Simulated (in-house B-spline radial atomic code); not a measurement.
Orbital energies and mean radii along the 75-electron series, configuration [Xe] 4f14 5d7. The effective charge is n√(-2ε), a non-relativistic measure. Computed with an all-electron radial atomic-structure program (B-spline basis): Dirac-Hartree-Fock, average of the configuration, finite nuclei.

For ions that NIST doesn't list, the configuration is carried over from the isoelectronic series.

```
  ion    Z  energy of 5s1/2 (Eh)  mean radius of 5s1/2 (bohr)  energy of 4f5/2 (Eh)  mean radius of 4f5/2 (bohr)  effective charge of 5s1/2
Cm21+   96               -31.032                      0.60174               -35.827                      0.32119                      39.39
Bk22+   97               -32.989                      0.58886               -38.201                      0.31503                     40.613
Cf23+   98                     ?                            ?                     ?                            ?                          ?
Es24+   99               -37.083                      0.56447               -43.144                      0.30344                      43.06
Fm25+  100               -39.222                       0.5529               -45.713                      0.29798                     44.284
Md26+  101               -41.424                      0.54172               -48.346                      0.29272                      45.51
No27+  102               -43.689                       0.5309               -51.044                      0.28765                     46.738
Lr28+  103               -46.018                      0.52043               -53.805                      0.28276                     47.968
Rf29+  104               -48.413                      0.51028               -56.631                      0.27804                       49.2
Db30+  105               -50.874                      0.50044                -59.52                      0.27348                     50.435
Sg31+  106               -53.403                      0.49088               -62.472                      0.26907                     51.673
Bh32+  107               -56.001                       0.4816               -65.489                       0.2648                     52.915
Hs33+  108                     ?                            ?                     ?                            ?                          ?
Mt34+  109               -61.406                      0.46382               -71.712                      0.25668                      55.41
Ds35+  110               -64.216                      0.45529               -74.918                      0.25281                     56.664
Rg36+  111               -67.102                      0.44697               -78.188                      0.24905                     57.923
Cn37+  112               -70.063                      0.43887                -81.52                      0.24541                     59.187
Fl39+  114               -76.219                      0.42327               -88.374                      0.23844                     61.733
Mc40+  115                     ?                            ?                     ?                            ?                          ?
Lv41+  116               -82.699                      0.40838               -95.479                      0.23186                     64.304
Ts42+  117               -86.066                      0.40119               -99.125                      0.22871                       65.6
Og43+  118                -89.52                      0.39416               -102.83                      0.22564                     66.903
```

Fill in the row of Cf23+.

energy of 5s1/2 (Eh): -35.005; mean radius of 5s1/2 (bohr): 0.57645; energy of 4f5/2 (Eh): -40.64; mean radius of 4f5/2 (bohr): 0.30912; effective charge of 5s1/2: 41.836.

Fill in the row of Hs33+.

energy of 5s1/2 (Eh): -58.669; mean radius of 5s1/2 (bohr): 0.47258; energy of 4f5/2 (Eh): -68.569; mean radius of 4f5/2 (bohr): 0.26068; effective charge of 5s1/2: 54.161.

Fill in the row of Mc40+.

energy of 5s1/2 (Eh): -79.418; mean radius of 5s1/2 (bohr): 0.41573; energy of 4f5/2 (Eh): -91.895; mean radius of 4f5/2 (bohr): 0.2351; effective charge of 5s1/2: 63.015.

How does the screening of 5s1/2 change?

Z less the effective charge goes from 56.61 at Z = 96 to 51.10 at Z = 118.

Run times: 22 timed runs behind this took 0.84 to 2 s of wall time each (median 1.2 s), on one thread (processor not recorded).
